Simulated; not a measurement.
`CCCCCCCCCCCCCC` with charge +1. The state is a doublet with charge 1. Geometry PBE-D4/def2-SVP, that of the neutral singlet; atoms count from 1.

Cartesian coordinates in Å:
```
C -3.197 6.183 1.272
C -1.752 5.689 1.210
C -1.629 4.189 0.924
C -0.181 3.690 0.872
C -0.021 2.207 0.510
C -0.616 1.233 1.535
C -0.312 -0.246 1.260
C -0.923 -0.792 -0.037
C -0.759 -2.305 -0.231
C 0.690 -2.784 -0.375
C 0.806 -4.285 -0.656
C 2.244 -4.822 -0.700
C 3.159 -4.191 -1.761
C 2.665 -4.351 -3.200
H -3.768 5.662 2.070
H -3.253 7.271 1.479
H -3.729 5.997 0.315
H -1.195 6.255 0.430
H -1.236 5.920 2.169
H -2.197 3.627 1.699
H -2.133 3.956 -0.042
H 0.307 3.882 1.855
H 0.381 4.304 0.134
H 1.061 1.980 0.389
H -0.478 2.030 -0.489
H -1.719 1.370 1.591
H -0.227 1.500 2.544
H -0.686 -0.856 2.112
H 0.791 -0.391 1.247
H -2.007 -0.541 -0.052
H -0.481 -0.267 -0.913
H -1.329 -2.617 -1.134
H -1.237 -2.839 0.623
H 1.264 -2.544 0.548
H 1.179 -2.205 -1.191
H 0.283 -4.519 -1.611
H 0.244 -4.841 0.127
H 2.209 -5.922 -0.866
H 2.710 -4.683 0.301
H 3.303 -3.110 -1.537
H 4.169 -4.646 -1.667
H 2.502 -5.421 -3.454
H 3.396 -3.944 -3.928
H 1.704 -3.824 -3.371
```

Single mean-field runs in def2-TZVP are fitted with def2-universal-jkfit.

Question: Estimate the Mulliken populations of the heavy atoms from the PBE0/def2-TZVP orbitals of the program.

Answer: 
```tsv
atom	charge (e)	spin (α − β)
C1	-0.36	0.04
C2	-0.17	0.05
C3	-0.27	0.06
C4	-0.16	0.06
C5	-0.21	0.05
C6	-0.22	0.04
C7	-0.22	0.04
C8	-0.22	0.05
C9	-0.16	0.06
C10	-0.31	0.06
C11	-0.21	0.07
C12	-0.16	0.07
C13	-0.21	0.03
C14	-0.40	0.01
```
Mulliken values depend strongly on the basis.

Question: Where does the spin sit?

Answer: Summed by element: C 0.69, H 0.31, of 1 unpaired in all. Largest on single atoms: C11 0.07, C12 0.07, C10 0.06.

Question: And the Mayer bond orders between heavy atoms (over 0.3)?

Answer: C1–C2 0.99 (1.53 Å); C2–C3 0.99 (1.53 Å); C3–C4 0.96 (1.53 Å); C4–C5 0.96 (1.53 Å); C5–C6 1.01 (1.53 Å); C6–C7 0.95 (1.53 Å); C7–C8 1.01 (1.53 Å); C8–C9 0.95 (1.53 Å); C9–C10 0.98 (1.53 Å); C10–C11 0.97 (1.53 Å); C11–C12 0.93 (1.54 Å); C12–C13 1.01 (1.54 Å); C13–C14 1.01 (1.53 Å).
